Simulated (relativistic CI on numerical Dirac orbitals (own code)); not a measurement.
Calculated at this level of theory: Dirac-Coulomb-Breit CI, KLI orbitals optimised for each configuration, a model potential for QED, unscaled Slater integrals (own radial code, finite nucleus).

The strongest absorption lines from the ground level of an ion, among the configurations computed and to levels below about 37000 eV (vacuum wavelength in nm, gf): 0.03914 (0.092), 0.03992 (0.76), 0.04300 (0.27), 0.04348 (0.42), 0.04608 (0.044), 0.05719 (2.2), 0.05879 (0.18), 0.06992 (0.28).

Q: Which ion is it?
A. Ds XCIX
B. Ds CI
C. Ds CIII
D. No XCIII

A: B. Ds CI has 10 electrons and the ground level 2s2 2p6 1S_0; the strongest line goes to 2s2 2p5 3d 1P°_1. The pattern of lines fixes the number of electrons, and along that sequence the line energies rise steadily with the charge (about as its square where n changes within one kind of shell, about linearly where n is kept but much faster in heavy ions where fine structure, which grows about as Z⁴, sets the gap, and irregularly where shells cross), which fixes Z. Configurations outside the model, such as inner-shell arrays, can give stronger lines. At this charge energies of transitions that change n are usually good to better than 1 %, and those within a shell (Δn = 0) to a few per cent.

LS names give the leading component of a level, which can be under half, so a name can repeat, a term be missing and a line seem to break the LS rules.

The calculation behind this took 1.3 s (wall time) on one thread (processor not recorded).
